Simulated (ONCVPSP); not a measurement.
**Which change was made? (Am, ONCV)**

```json
{
  "Element": "Am (Z = 95)",
  "Generator": "ONCVPSP 4.0.1",
  "Type": "optimised norm-conserving Vanderbilt (ONCV)",
  "Functional": "LDA (Perdew-Zunger)",
  "Relativity": "scalar-relativistic",
  "Frozen core": "[Xe] 4f14 5d10 6s2",
  "Valence charge": "15",
  "Reference configuration": "5f7 6p6 6d1 7s1",
  "Partial waves": "7s: rc 2.60 bohr, ncon 3, nbas 7, qcut 2.4 1/bohr, 1 projector; 6p: rc 2.75 bohr, ncon 5, nbas 9, qcut 6.3 1/bohr, 2 projectors, debl 1.5 Ha; 6d: rc 4.00 bohr, ncon 4, nbas 8, qcut 4.1 1/bohr, 2 projectors, debl 1.7 Ha; 5f: rc 1.10 bohr, ncon 5, nbas 9, qcut 10.2 1/bohr, local",
  "Local potential": "the f channel",
  "Core correction": "none"
}
```

Cutoffs, loose and tight: the cutoffs (Ha) at which the residual kinetic energy of the hardest occupied pseudo-wave falls to 1 and 0.1 mHa per electron. They do not see the model core or the augmentation charge, which bear on the density cutoff. Test errors are all-electron minus pseudo excitation energies from the reference, over the configurations 5f7 6p6 6d0 7s2; 5f7 6p6 6d0 7s1; 5f7 6p6 6d0 7s0; 5f8 6p6 6d0 7s0; variants that change the core or the reference have their own tests. The largest error is taken over the tests solved by every variant that gives reliable tests at all, those not shown here included: 5f7 6p6 6d0 7s1; 5f7 6p6 6d0 7s2; 5f8 6p6 6d0 7s0.

The base gives: outcome: generated; cutoff, loose: 209 Ha; cutoff, tight: 268 Ha; bound ghosts: s, p; GHOST(+) flags above zero: d; largest test error (meV): -161.

(1) After one change the result is: outcome: generated; cutoff, loose: 69 Ha; cutoff, tight: 168 Ha; bound ghosts: s, p; GHOST(+) flags above zero: d; largest test error (meV): -144. Which change was it?
A. f: qcut 15.4
B. f: qcut 12
C. f: qcut 9

## Answers

(1) B. The others give: f: qcut 15.4 → outcome: generated; cutoff, loose: 81 Ha; cutoff, tight: 96 Ha; bound ghosts: s, p; GHOST(+) flags above zero: d; largest test error (meV): -143 | f: qcut 9 → outcome: generated; cutoff, loose: 249 Ha; cutoff, tight: 283 Ha; bound ghosts: s; GHOST(+) flags above zero: p, d; largest test error (meV): -140.

Timing: 4 timed runs behind this needed 6.3 s of wall time each, on one thread (processor not recorded).
